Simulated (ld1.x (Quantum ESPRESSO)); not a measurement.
# LDA (PZ) TM dataset for Er, scalar-relativistic all-electron reference.

Er, norm-conserving Troullier–Martins (Kleinman–Bylander form), made with ld1.x (Quantum ESPRESSO) 7.5 (LDA (PZ), scalar-relativistic). Core [Kr] 4d10, reference 4f11.5 5s2 5p6 5d0.5 6s2 6p0. Waves: 5s (bound): rc 2.05 bohr; 5p (bound): rc 1.95 bohr; 5d (bound): rc 3.45 bohr; 4f (bound): rc 0.90 bohr. Local part: all-electron potential smoothed inside 1.25 bohr (lloc = -2). Core correction: none.

Occupied shells without a wave of their own: 6s. They enter only through the test configuration that unscreens the potential.

(1) Is a potential produced?

Results:

(1) No. ld1.x (Quantum ESPRESSO) 7.5 stopped with "run_pseudo: Errors in PS-KS equation": the pseudo-atom solver did not find the valence states with the expected number of nodes, which is the usual sign of a ghost state. Before that it printed "Warning: n=4, l=3 expected 0 nodes, found 1".

The calculation behind this lasted 0.7 s of wall time on one thread (processor not recorded).
